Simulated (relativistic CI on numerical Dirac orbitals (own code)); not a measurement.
**Np⁶⁺: 5d photoemission**

Computed with this model: Dirac-Coulomb-Breit CI, KLI orbitals optimised for each configuration, QED by a radiative potential, valence Slater integrals scaled by 0.8, multiplet model of photoemission in the sudden approximation; configurations [Rn] 5f → [Xe] 4f14 5d9 5f 6s2 6p6; 80 K; Lorentzian 0.8 eV and Gaussian 0.6 eV FWHM. Energies are those of the free ion, without screening or charge transfer. The energies are binding energies and can lie tens of eV above those of solids. S is read from ⟨S²⟩ = S(S + 1).

free ion: ground-state S = 0.50, centroid 190.51 eV. Peaks (eV, height): 184.3 (25), 185.9 (94), 187.1 (100), 190.8 (13), 194.7 (66), 196.9 (37), 211.7 (10).

Strongest unbroadened transitions for free ion:

| Energy (eV) | Relative strength |
| --- | --- |
| 183.31 | 9.2 |
| 184.17 | 24.1 |
| 185.69 | 28.8 |
| 185.89 | 100.0 |
| 186.90 | 54.6 |
| 187.04 | 16.9 |
| 187.25 | 79.3 |
| 188.15 | 3.3 |
| 189.21 | 9.8 |
| 190.86 | 14.3 |
| 194.64 | 80.8 |
| 194.88 | 19.7 |
| 195.82 | 26.2 |
| 196.41 | 0.6 |
| 196.90 | 40.3 |
| 197.63 | 23.6 |
| 197.68 | 1.5 |
| 211.71 | 16.5 |
